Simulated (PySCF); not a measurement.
C3H9In, singlet, at a GFN2-xTB geometry (such geometries of metal compounds can be far from the true shape) (all electrons, no relativity). Base run: PySCF with B3LYP/STO-3G.

Input for PySCF:
```python
from pyscf import gto, scf, dft

mol = gto.M(
    atom='''
In   -0.00027071    0.00058834   -0.00069908
C    -1.54741402   -1.60362658   -0.25516667
H    -1.47645898   -2.03150186   -1.25510468
H    -2.54532539   -1.18425536   -0.13021367
H    -1.39904443   -2.39480853    0.47847392
C    -0.16211960    1.91699700   -1.15548571
H     0.80256149    2.17280153   -1.59247574
H    -0.46352417    2.72452625   -0.48838330
H    -0.90066120    1.82322629   -1.95032013
C     1.71103614   -0.31596421    1.41393740
H     2.33646867    0.57422770    1.46297261
H     2.31750483   -1.15712290    1.07865522
H     1.33272866   -0.54035921    2.41094086
''',
    basis='sto-3g',
    verbose=4,
)

mf = dft.RKS(mol)
mf.xc = 'b3lyp'
mf.kernel()
```

Each row names what was changed in the base input (with any setting that the change needs).

```tsv
change	ΔE vs base (kcal/mol)	<S^2>	SCF cycles	dipole (D)
base	0.000	0.000	8	0.01
charge = 0; multiplicity = 5	246.4	6.006	11	0.00
charge = 1; multiplicity = 2	157.0	0.756	15	-
charge = 1; multiplicity = 4	263.8	3.755	11	-
charge = 0; multiplicity = 3; reference = restricted open-shell	107.1	2.000	16	1.15
charge = 0; multiplicity = 3	106.8	2.002	16	1.18
reference = unrestricted	0.000	0.000	9	0.01
charge = -1; multiplicity = 2; reference = restricted open-shell	?	0.750	8	-
charge = -1; multiplicity = 2	104.2	0.755	10	-
charge = 1; multiplicity = 4; reference = restricted open-shell	264.5	3.750	10	-
charge = 2; multiplicity = 1	?	0.000	21	-
```

### Question
Complete the blanks.

### Answer

- charge = -1; multiplicity = 2; reference = restricted open-shell, ΔE vs base (kcal/mol): 104.7
- charge = 2; multiplicity = 1, ΔE vs base (kcal/mol): 487.2

Open shells are given as the SCF converged; they aren't shown to be the lowest states, and a large step between rows can be another state.

All states are at the same geometry, so the differences are vertical. Another spin state of an ion may lie lower. Anions depend strongly on diffuse functions, and one that lies above the neutral species isn't bound at this level. A row whose <S^2> is well above S(S+1) is a mixture of spin states.
